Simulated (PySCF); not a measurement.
## Er(III) with different ligands

Computed with PySCF 2.14.0, PBE0, def2-SVP on the ligands, density fitting, scalar-relativistic core potentials, no spin-orbit coupling, vacuum. The metal has lcecp-1-SVP with ECP57. Each complex is relaxed within the symmetry of a template of the same shape. Distances are means of the shortest metal–ligand contacts, charges and spins Mulliken's; removal energies are rigid, with the ligand's formal charge and no counterpoise, so too large; for an anion taken off a cation in vacuum most of it is the attraction of opposite charges, and multiply charged cations can part far more cheaply with an electron moved from ligand to metal. lcecp potentials hold a fixed number of 4f electrons in the core, out of states, spins and gaps. Ligands: NCS thiocyanate bound by N.

| complex | point group | M–first ligand (Å) | charge on M (e) | removal of one first-named ligand (eV) | strongest infrared band, degenerate modes summed (cm⁻¹) | unstable modes (below −25 cm⁻¹) |
| --- | --- | --- | --- | --- | --- | --- |
| [Er(CH3)2]+ | C2 | 2.240 | 1.23 | 15.99 | 479 | 0 |
| [ErBr2]+ | C2v | 2.499 | 1.25 | 13.97 | 277 | 0 |
| [ErF2]+ | C2v | 1.909 | 1.65 | 17.95 | 670 | 0 |
| [Er(BH4)2]+ | C2 | 2.122 | 0.96 | 14.06 | – | 1 (soft) |
| [Er(NCS)2]+ | C2v | 2.052 | 1.42 | 13.26 | 2007 | 0 |

Q: A further member has point group C2, M–first ligand (Å) 1.934, charge on M (e) 1.40, removal of one first-named ligand (eV) 16.58, unstable modes (below −25 cm⁻¹) 2 (soft). Which complex is it?

A: [Er(OCH3)2]+. This is one of several that fit.

Members with unstable modes aren't minima as they stand: saddle points kept by symmetry or, where the modes are soft, flat surfaces and noise. Moved off a saddle point of the template and relaxed again: [Er(CH3)2]+, [Er(OCH3)2]+. One start shape was tried for each, so a minimum needn't be the lowest isomer.

Time and hardware: 24 timed runs behind this (inputs of 3 to 11 atoms) took 0.2 s to 2.7 min of wall time each (median 16 s), on 2 threads of various AMD EPYC and Arm Neoverse processors. The hosts were shared with other jobs, which can slow a run.
